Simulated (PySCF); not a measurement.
Members of one series of related molecules.

All values: PBE0/pcSseg-1 (PySCF) at GFN2-xTB geometries, gas phase, one conformer each.

Task: Rank by dipole moment, highest first.
A. `[CH3:1][N:2]1[CH2:3][CH2:4][C:5]([N:6]([SiH3:7])[SiH3:8])=[C:9]1[F:10]` with C1–N2–C3–C4 -151°, N2–C3–C4–C5 17°, C3–C4–C5–N6 172°, C1–N2–C9–C5 144°
B. `[CH3:1][CH2:2][C:3]1=[C:4]([F:5])[N:6]([CH3:7])[CH2:8][CH2:9]1` with C1–C2–C3–C4 103°, C3–C4–N6–C7 148°, C4–N6–C8–C9 -17°, N6–C8–C9–C3 15°, C2–C3–C9–C8 173°
C. `[CH:1]#[C:2][C:3]1=[C:4]([F:5])[N:6]([CH3:7])[CH2:8][CH2:9]1` with C3–C4–N6–C7 154°, C4–N6–C8–C9 -17°, N6–C8–C9–C3 15°, C2–C3–C9–C8 174°
D. `[CH3:1][N:2]([CH3:3])[C:4]1=[C:5]([F:6])[N:7]([CH3:8])[CH2:9][CH2:10]1` with C4–C5–N7–C8 -143°, C5–N7–C9–C10 19°, N7–C9–C10–C4 -19°, N2–C4–C10–C9 -166°
E. `[CH3:1][CH2:2][O:3][C:4]1=[C:5]([F:6])[N:7]([CH3:8])[CH2:9][CH2:10]1` with C1–C2–O3–C4 178°, C2–O3–C4–C5 1°, C4–C5–N7–C8 -145°, C5–N7–C9–C10 18°, N7–C9–C10–C4 -17°, O3–C4–C10–C9 -174°
F. `[H]/[N:7]=[CH:6]\[C:5]1=[C:8]([F:9])[N:2]([CH3:1])[CH2:3][CH2:4]1` with C4–C5–C6–N7 1°, C1–N2–C3–C4 165°, N2–C3–C4–C5 -11°, C3–C4–C5–C6 -175°, C1–N2–C8–C5 -161°

Result: F (5.74 D), C (3.14 D), A (1.89 D), B (1.72 D), D (1.41 D), E (0.91 D).

Task: Rank by the lowest Hirshfeld charge on any atom, lowest value first.
A. `C/N=C\C1=C(F)N(C)CC1`
B. `CN1CCC(N([SiH3])[SiH3])=C1F`
C. `C(CC)C1CCN(C=1F)C`
D. `CN1CCC(C[SiH3])=C1F`
E. `CN(C)C1=C(F)N(C)CC1`
F. `C#CC1=C(F)N(C)CC1`

Result: B (-0.250 e), A (-0.189 e), D (-0.159 e), F (-0.135 e), C (-0.118 e), E (-0.102 e).

Task: Rank by LUMO energy, lowest first.
A. `C1(F)=C(CCN1C)OCC`
B. `CCC1=C(F)N(C)CC1`
C. `C1(C=O)=C(N(C)CC1)F`
D. `C/N=C\C1=C(F)N(C)CC1`
E. `[SiH3]CC1CCN(C=1F)C`
F. `C#CC1=C(F)N(C)CC1`

Result: C (-0.63 eV), D (-0.31 eV), F (0.08 eV), E (0.90 eV), B (1.25 eV), A (1.45 eV).

All values together:

```csv
SMILES,formula,μ (D),HOMO (eV),LUMO (eV),lowest IAO charge (e),highest IAO charge (e),lowest Hirshfeld charge (e),highest Hirshfeld charge (e)
CC(C)C1=C(F)N(C)CC1,C8H14FN,1.65,-5.30,1.28,-0.416 (C),+0.353 (C),-0.122 (C),+0.112 (C)
[H]/N=C\C1=C(F)N(C)CC1,C6H9FN2,5.74,-5.72,-0.33,-0.480 (N),+0.400 (C),-0.271 (N),+0.142 (C)
CN1CCC(C(F)F)=C1F,C6H8F3N,4.16,-5.92,0.57,-0.317 (F),+0.434 (C),-0.125 (F),+0.134 (C)
CN1CCC(N([SiH3])[SiH3])=C1F,C5H13FN2Si2,1.89,-5.08,0.29,-0.732 (N),+0.745 (Si),-0.250 (N),+0.349 (Si)
CN1CCC(C=O)=C1F,C6H8FNO,6.45,-5.98,-0.63,-0.458 (O),+0.417 (C),-0.278 (O),+0.154 (C)
CCCC1=C(F)N(C)CC1,C8H14FN,1.75,-5.28,1.27,-0.417 (C),+0.353 (C),-0.118 (C),+0.111 (C)
CN(C)C1=C(F)N(C)CC1,C7H13FN2,1.41,-4.67,1.36,-0.310 (C),+0.283 (C),-0.102 (N),+0.085 (C)
CCOC1=C(F)N(C)CC1,C7H12FNO,0.91,-5.06,1.45,-0.423 (C),+0.273 (C),-0.121 (C),+0.082 (C)
CN1CCC(C[SiH3])=C1F,C6H12FNSi,1.97,-5.29,0.90,-0.530 (C),+0.602 (Si),-0.159 (C),+0.310 (Si)
CCC1=C(F)N(C)CC1,C7H12FN,1.72,-5.30,1.25,-0.413 (C),+0.352 (C),-0.120 (C),+0.112 (C)
C/N=C\C1=C(F)N(C)CC1,C7H11FN2,5.30,-5.57,-0.31,-0.320 (N),+0.398 (C),-0.189 (N),+0.141 (C)
C#CC1=C(F)N(C)CC1,C7H8FN,3.14,-5.48,0.08,-0.312 (C),+0.397 (C),-0.135 (C),+0.139 (C)
```

Conformers: `[CH3:1][CH:2]([CH3:3])[C:4]1=[C:5]([F:6])[N:7]([CH3:8])[CH2:9][CH2:10]1` with C1–C2–C4–C5 118°, C4–C5–N7–C8 149°, C5–N7–C9–C10 -18°, N7–C9–C10–C4 17°, C2–C4–C10–C9 174°; `[H]/[N:7]=[CH:6]\[C:5]1=[C:8]([F:9])[N:2]([CH3:1])[CH2:3][CH2:4]1` with C4–C5–C6–N7 1°, C1–N2–C3–C4 165°, N2–C3–C4–C5 -11°, C3–C4–C5–C6 -175°, C1–N2–C8–C5 -161°; `[CH3:1][N:2]1[CH2:3][CH2:4][C:5]([CH:6]([F:7])[F:8])=[C:9]1[F:10]` with C4–C5–C6–F7 56°, C1–N2–C3–C4 -161°, N2–C3–C4–C5 12°, C3–C4–C5–C6 177°, C1–N2–C9–C5 156°; `[CH3:1][N:2]1[CH2:3][CH2:4][C:5]([N:6]([SiH3:7])[SiH3:8])=[C:9]1[F:10]` with C1–N2–C3–C4 -151°, N2–C3–C4–C5 17°, C3–C4–C5–N6 172°, C1–N2–C9–C5 144°; `[CH3:1][N:2]1[CH2:3][CH2:4][C:5]([CH:6]=[O:7])=[C:8]1[F:9]` with C4–C5–C6–O7 -1°; `[CH3:1][CH2:2][CH2:3][C:4]1=[C:5]([F:6])[N:7]([CH3:8])[CH2:9][CH2:10]1` with C1–C2–C3–C4 180°, C2–C3–C4–C5 -116°, C4–C5–N7–C8 -150°, C5–N7–C9–C10 17°, N7–C9–C10–C4 -16°, C3–C4–C10–C9 -175°; `[CH3:1][N:2]([CH3:3])[C:4]1=[C:5]([F:6])[N:7]([CH3:8])[CH2:9][CH2:10]1` with C4–C5–N7–C8 -143°, C5–N7–C9–C10 19°, N7–C9–C10–C4 -19°, N2–C4–C10–C9 -166°; `[CH3:1][CH2:2][O:3][C:4]1=[C:5]([F:6])[N:7]([CH3:8])[CH2:9][CH2:10]1` with C1–C2–O3–C4 178°, C2–O3–C4–C5 1°, C4–C5–N7–C8 -145°, C5–N7–C9–C10 18°, N7–C9–C10–C4 -17°, O3–C4–C10–C9 -174°; `[CH3:1][N:2]1[CH2:3][CH2:4][C:5]([CH2:6][SiH3:7])=[C:8]1[F:9]` with C4–C5–C6–Si7 -76°, C1–N2–C3–C4 153°, N2–C3–C4–C5 -17°, C3–C4–C5–C6 -176°, C1–N2–C8–C5 -147°; `[CH3:1][CH2:2][C:3]1=[C:4]([F:5])[N:6]([CH3:7])[CH2:8][CH2:9]1` with C1–C2–C3–C4 103°, C3–C4–N6–C7 148°, C4–N6–C8–C9 -17°, N6–C8–C9–C3 15°, C2–C3–C9–C8 173°; `[CH3:1]/[N:2]=[CH:3]\[C:4]1=[C:5]([F:6])[N:7]([CH3:8])[CH2:9][CH2:10]1` with N2–C3–C4–C5 -179°, C4–C5–N7–C8 -160°, C5–N7–C9–C10 15°, N7–C9–C10–C4 -14°, C3–C4–C10–C9 -173°; `[CH:1]#[C:2][C:3]1=[C:4]([F:5])[N:6]([CH3:7])[CH2:8][CH2:9]1` with C3–C4–N6–C7 154°, C4–N6–C8–C9 -17°, N6–C8–C9–C3 15°, C2–C3–C9–C8 174°.

Run times: 12 timed runs behind this (PBE0/pcSseg-1 NMR shielding; inputs of 17 to 24 atoms) took 27 to 64 s of wall time each (median 45 s), on one thread of Arm Neoverse V1 or Arm Neoverse V2. The hosts were shared, so the times are rough.
